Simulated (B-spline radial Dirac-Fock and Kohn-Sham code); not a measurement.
## Muonic X-ray lines of ¹³³Cs

Nucleus: ¹³³Cs, uniformly charged sphere, rms radius 4.8041 fm (measured, Angeli and Marinova 2013).

Method: the Dirac equation of a negative muon with reduced mass in the field of a spherical finite nucleus, with the Uehling potential to all orders; nuclear polarisation, deformation, hyperfine structure, self-energy, higher-order vacuum polarisation, relativistic recoil and electron screening are left out. Computed with a radial finite-basis atomic code.

```csv
transition,energy (keV),"point nucleus, no QED (keV)"
2p3/2 → 1s1/2,3887,6728
2p1/2 → 1s1/2,3825,6633
3p3/2 → 1s1/2,5071,7918
3d5/2 → 2p3/2,1185,1199
3d3/2 → 2p1/2,1239,1285
4f7/2 → 3d5/2,418.4,416.2
4f5/2 → 3d3/2,425.4,423.1
5g9/2 → 4f7/2,192.8,192.1
6h11/2 → 5g9/2,104.5,104.2
```

The 2p fine-structure splitting is 62.04 keV, and 2s lies 386.3 keV above 2p1/2.
